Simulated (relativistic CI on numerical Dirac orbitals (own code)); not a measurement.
## Rg29+: q coefficients and field-shift factors

Computed by Dirac-Coulomb-Breit CI, KLI orbitals optimised for each configuration, derivatives by finite differences, unscaled Slater integrals, QED left out (own radial code, finite nucleus).

CI space (outside the closed core [Xe] 4f14 5d10): 5f2 6s2, 5f4, 5f3 6s, 5f2 6s 6p, 5f3 6p, 6s2 6p2, 5f 6s2 6p, 5f 6s 6p2. Levels of other configurations are missing.

With x = (α/α₀)² − 1 an excitation energy changes as ω = ω₀ + qx; K = 2q/ω₀ is the relative enhancement. Terms are leading LS components, so labels can repeat. The field-shift factor is F = δν/δ⟨r²⟩ for the transition from the lowest level.

Lowest level 5f4 5I_4.

| Level | ω₀ (cm⁻¹) | q (cm⁻¹) | K | F (GHz/fm²) |
| --- | --- | --- | --- | --- |
| 5f4 3F_2 | 23043.8 | -10080 | -0.875 | 18 |
| 5f3 6s 5I°_4 | 41239.8 | -1.488e+06 | -72.1 | 10100 |
| 5f4 5I_5 | 47463.9 | 56180 | 2.37 | 0.911 |
| 5f3 6s 5I°_5 | 54055.1 | -1.479e+06 | -54.7 | 10100 |
| 5f4 5I_4 | 62171.2 | 44970 | 1.45 | 22.8 |
| 5f4 5F_1 | 65494.2 | 52910 | 1.62 | -8.33 |
| 5f4 5I_6 | 67035.4 | 61050 | 1.82 | -3.32 |
| 5f4 3P_0 | 69527.8 | -26840 | -0.772 | 172 |
| 5f4 3G_3 | 72635.3 | 49540 | 1.36 | 10.9 |
| 5f4 3K_7 | 72805.9 | 57330 | 1.57 | -9.2 |
| 5f3 6s 5F°_1 | 73830.8 | -1.488e+06 | -40.3 | 10100 |
| 5f4 5G_2 | 74124.3 | 52260 | 1.41 | -5.15 |
| 5f4 3M_8 | 76441.7 | 54420 | 1.42 | -9.56 |

At this charge transitions that keep the count of f electrons are usually good to a few per cent. Terms inside the open d or f shell come out 10 to 20 % too wide with unscaled integrals. Levels that differ in their count of f electrons can be misplaced by several ten thousand cm⁻¹, since the correlation energy of f electrons is missing or only estimated; rates across such gaps can be off by orders of magnitude.
